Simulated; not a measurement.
Task: The mean radii <r> (bohr) of the occupied orbitals of an atom or ion are listed with their occupations. Calculated with a radial shooting solver on a logarithmic mesh with Libxc functionals: Dirac Kohn-Sham, PBE, spin-unpolarised, spherical densities, point nucleus.

| orbital | occ. | <r> |
|---|---|---|
| 1s1/2 | 2 | 0.01157 |
| 2s1/2 | 2 | 0.04770 |
| 2p1/2 | 2 | 0.03802 |
| 2p3/2 | 4 | 0.04974 |
| 3s1/2 | 2 | 0.1251 |
| 3p1/2 | 2 | 0.1168 |
| 3p3/2 | 4 | 0.1377 |
| 3d3/2 | 4 | 0.1180 |
| 3d5/2 | 6 | 0.1240 |
| 4s1/2 | 2 | 0.2695 |
| 4p1/2 | 2 | 0.2665 |
| 4p3/2 | 4 | 0.3060 |
| 4d3/2 | 4 | 0.2991 |
| 4d5/2 | 6 | 0.3103 |
| 4f5/2 | 6 | 0.2921 |
| 4f7/2 | 8 | 0.2974 |
| 5s1/2 | 2 | 0.5455 |
| 5p1/2 | 2 | 0.5612 |
| 5p3/2 | 4 | 0.6439 |
| 5d3/2 | 4 | 0.7003 |
| 5d5/2 | 6 | 0.7281 |
| 6p1/2 | 2 | 1.319 |
| 6p3/2 | 4 | 1.591 |
| 5f5/2 | 6 | 0.9951 |
| 5f7/2 | 8 | 1.028 |
| 7s1/2 | 2 | 3.399 |
| 6d3/2 | 2 | 2.710 |

Name the element and its charge. Open shells, if any, fill j = l - 1/2 first.

Result: Z = 102, nobelium, charge 0: No in [Xe] 4f14 5d10 5f14 6p6 7s2 6d2. The 1s radius gives Z: for a bare nucleus <r> = (2 gamma + 1)/(2Z) with gamma = sqrt(1 - (Z/c)^2), 0.01145 bohr for Z = 102, and screening makes it slightly larger (0.01157 here). The occupations add up to 102, and the charge is Z minus that.

Cost: the calculation behind this took 0.24 s of wall time on one thread of Intel Xeon Platinum 8375C. The host was shared, so the time is rough.
